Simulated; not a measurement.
Reaction (cleavage of the P–B bond): `C#CBP` + `[OH][AlH2]` → `[AlH2][O]P` + `BC#C`

Program: an electronic-structure code. Geometries: PBE0-D4/def2-TZVP. ΔE: electronic, gas phase. CCSD(T)/CBS is the MP2 limit (def2-TZVPP, def2-QZVPP) plus CCSD(T) − MP2 in def2-TZVPP, frozen cores. This one scheme is used for every species. DFT in def2-TZVPP. B3LYP here is the variant with VWN-RPA as its local correlation; programs differ in this. HSE06 is defined as in plane-wave codes. One conformer a species, not always the lowest.

Task: Is it downhill or uphill in electronic energy at CCSD(T)/CBS, and by how much? (An estimate is asked.)

Result: Computed: Uphill: ΔE = +0.44 eV.

Task: What do these levels give: LDA (SPW92), revPBE-D4, BLYP-D4, PBE0-D4, r2SCANh-D4, HSE06-D4, revPBE, PBE0, B3LYP, MP2/def2-TZVPP, MP2/CBS(def2), CCSD/CBS(def2)? (Estimate.)

Result: The calculation gave: LDA (SPW92) 0.67, revPBE-D4 0.58, BLYP-D4 0.41, PBE0-D4 0.54, r2SCANh-D4 0.51, HSE06-D4 0.54, revPBE 0.57, PBE0 0.53, B3LYP 0.36, MP2/def2-TZVPP 0.48, MP2/CBS(def2) 0.47, CCSD/CBS(def2) 0.38 eV.

Largest T1 diagnostic among the species: 0.017.

Leaving LDA and LC-ωPBE aside and taking each functional with its dispersion term where it has one, the values, not all of them listed here, spread over 0.33 eV, from BHLYP-D4 to PBE-D4. LDA lies +0.07 eV from PBE without D4. In def2-TZVPP, CCSD(T) changes the Hartree–Fock value by +0.36 eV (the triples alone add +0.06 eV) and MP2 changes it by +0.39 eV.

Wall-clock times of runs on species here (5 to 8 atoms): revPBE-D4/def2-TZVPP single point (4 runs), 0.5 to 1.9 s each; PBE-D4/def2-TZVPP single point (4 runs), 0.7 to 12 s each; CCSD(T)/def2-TZVPP single point (4 runs), 2.9 to 44 s each; PBE0-D4/def2-TZVP vibrational analysis (3 runs), 22 to 94 s each. They ran on 2 threads of Arm Neoverse V1 or Intel Xeon Platinum 8259CL (where recorded). Some hosts were shared, so the times are rough. The program was a development build.
